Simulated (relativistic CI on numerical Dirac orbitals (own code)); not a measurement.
## Sensitivity of the levels of Bh XL to α and to the nuclear radius

Computed by Dirac-Coulomb-Breit CI, KLI orbitals optimised for each configuration, derivatives by finite differences, unscaled Slater integrals, QED left out (own radial code, finite nucleus).

Configurations in the expansion (outside the closed core [Kr] 4d10 4f14): 5s2.5p6, 5s2.5p5.5d, 5s2.5p5.5f, 5s.5p6.5d, 5s.5p6.5f, 5p6.5d2, 5p5.5d3, 5p5.5d2.5f. Double excitations out of closed p, d and f shells are left out; levels of such configurations are missing from the list, as are those of other unlisted configurations, and high levels can miss mixing partners.

With x = (α/α₀)² − 1 an excitation energy changes as ω = ω₀ + qx; K = 2q/ω₀ is the relative enhancement. Terms are leading LS components, so labels can repeat. The field-shift factor is F = δν/δ⟨r²⟩ for the transition from the lowest level.

Lowest level 5s2.5p6 1S_0.

```
           Level  ω₀ (cm⁻¹)   q (cm⁻¹)  F (GHz/fm²)
5s2.5p5.5d 3P°_0    1168765      76980          154
5s2.5p5.5d 3P°_1    1205896      86910          159
5s2.5p5.5d 3F°_3    1220556      79460          150
5s2.5p5.5d 3D°_2    1229169      79300          155
5s2.5p5.5d 3F°_4    1451949     342400          212
5s2.5p5.5d 1D°_2    1468624     342000          223
5s2.5p5.5d 3D°_3    1503785     340600          227
5s2.5p5.5d 1P°_1    1629234     357600          190
5s2.5p5.5d 3F°_2    2729982  2.586e+06        -3360
5s2.5p5.5d 3D°_1    2848769  2.535e+06        -3260
5s2.5p5.5d 3P°_2    2991839  2.852e+06        -3280
 5s2.5p5.5f 3D_1    2992224     401500        -77.7
5s2.5p5.5d 3F°_3    3006700  2.846e+06        -3280
 5s2.5p5.5f 3D_2    3029285     386600          117
 5s2.5p5.5f 3G_4    3041792     337700          410
 5s2.5p5.5f 3F_3    3058862     342500          388
 5s2.5p5.5f 3G_5    3091783     397300          434
 5s2.5p5.5f 1F_3    3107797     416100          305
 5s2.5p5.5f 3F_4    3135554     396900          437
 5s2.5p5.5f 1D_2    3160264     399900          360
  5s.5p6.5d 3D_1    3655906  2.741e+06       -17900
  5s.5p6.5d 3D_2    3671132  2.763e+06       -18000
  5s.5p6.5d 3D_3    3896510  3.047e+06       -18000
```

At this charge energies of transitions that change n are usually good to better than 1 %, and those within a shell (Δn = 0) to a few per cent.

**Question.** Which transition from the lowest level has the largest |K|?

**Answer.** 5s2.5p5.5d 3P°_2 at 2991839 cm⁻¹, K = 1.91.
